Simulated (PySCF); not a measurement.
Labels have come off several samples. The candidates:

A. SMILES COc1cc(O)ccn1
B. SMILES CCc1ccc(F)cc1C
C. SMILES FC([C@H](C)C#CC#N)(F)F

Spectrum 1. 1H NMR (500 MHz, computed): δ 7.37 (m, 1H), 7.15 (m, 1H), 7.15 (m, 1H), 2.62 (q, 2H), 2.44 (s, 3H), 1.13 (t, 3H). 13C{1H} NMR (computed): δ 171.3 (C), 143.8 (C), 142.4 (C), 135.8 (CH), 122.7 (CH), 119.1 (CH), 30.7 (CH2), 22.4 (CH3), 19.2 (CH3).

Spectrum 2. 1H NMR (500 MHz, computed): δ 8.33 (d, 1H), 6.57 (d, 1H), 6.02 (s, 1H), 4.59 (br s, 1H), 4.10 (s, 3H). 13C{1H} NMR (computed): δ 173.0 (C), 171.7 (C), 154.7 (CH), 108.8 (CH), 98.4 (CH), 55.9 (CH3).

Spectrum 3. 1H NMR (500 MHz, computed): δ 3.24 (m, 1H), 1.59 (d, 3H). 13C{1H} NMR (computed): δ 134.6 (C), 110.9 (C), 84.2 (C), 68.0 (C), 36.0 (CH), 16.6 (CH3).

Method: structure optimised with GFN2-xTB, shielding tensors at PBE0/pcSseg-1 (GIAO), in PySCF 2.14.0 with density-fitted response routines (averaged over atoms made equivalent by symmetry, fast rotation or ring inversion, relativity neglected, one conformer, in vacuum).

Referencing at the same level of theory: 1H (σref 31.72), 13C (σref 186.93) vs TMS. Splittings of carbon signals by F and P are missing where no couplings were computed. Where no couplings were computed, multiplicities follow the n + 1 count of equivalent neighbours, and m marks all less simple cases (inequivalent or close neighbours, rings, F or P nearby). Shifts are as computed. Against solution values, carbons near 30 ppm lie about +3 ppm off and those near 130 ppm about +5 ppm. Of 1211 compounds with measured shifts, 218 miss one by over three times the rms of a fit or turn the order of signals round; such compounds aren't used in these exercises. OH and NH positions are gas-phase values without hydrogen bonding to other molecules.

Match each spectrum to its structure.

## Answers

1–B, 2–A, 3–C.

- Spectrum 1 (B): 9 13C signals; δC 171.3 is an aromatic carbon bearing fluorine; δC 135.8 is an aromatic CH.
- Spectrum 2 (A): 6 13C signals; δC 173.0 is an aromatic carbon bearing oxygen; δC 171.7 is an aromatic carbon bearing oxygen.
- Spectrum 3 (C): 6 13C signals; δC 134.6 is a CF3 carbon; δC 110.9 is a nitrile carbon.

Cost: 3 timed runs behind this (PBE0/pcSseg-1 NMR shielding; inputs of 14 to 21 atoms) took 28 to 86 s of wall time each, on one thread of various Arm Neoverse and Intel Xeon processors. The hosts were shared, so the times are rough.
